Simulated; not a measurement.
Initial-state core-level shifts of neutral radium when its valence configuration changes from [Rn] 7s2. All-electron calculation, scalar-relativistic Kohn-Sham, PBE, spin-polarised, spherical densities, point nucleus; open shells are filled with parallel spins first (spin-orbit coupling, left out, can overturn this in heavy ions). Program: a radial shooting solver on a logarithmic mesh with Libxc functionals. Shifts are changes of the shell-averaged eigenvalues in eV (positive: less bound).

valence,2p,4s,4p,6s
5f1 7s1,-3.034,-3.018,-3.018,-3.018
5f1 7p1,-2.996,-2.961,-2.960,-3.026
6d1 7s1,+0.610,+0.605,+0.605,+0.636
7s1 7p1,-1.254,-1.258,-1.257,-1.240
6d0.5 7s1.5,+0.288,+0.285,+0.286,+0.299
5f2,-3.150,-3.069,-3.069,-3.253
6d1 7p1,-0.685,-0.694,-0.694,-0.653

Cost: 8 timed runs behind this needed 0.46 to 1.1 s of wall time each (median 0.49 s), on one thread of Arm Neoverse N1. The hosts were shared, so the times are rough.
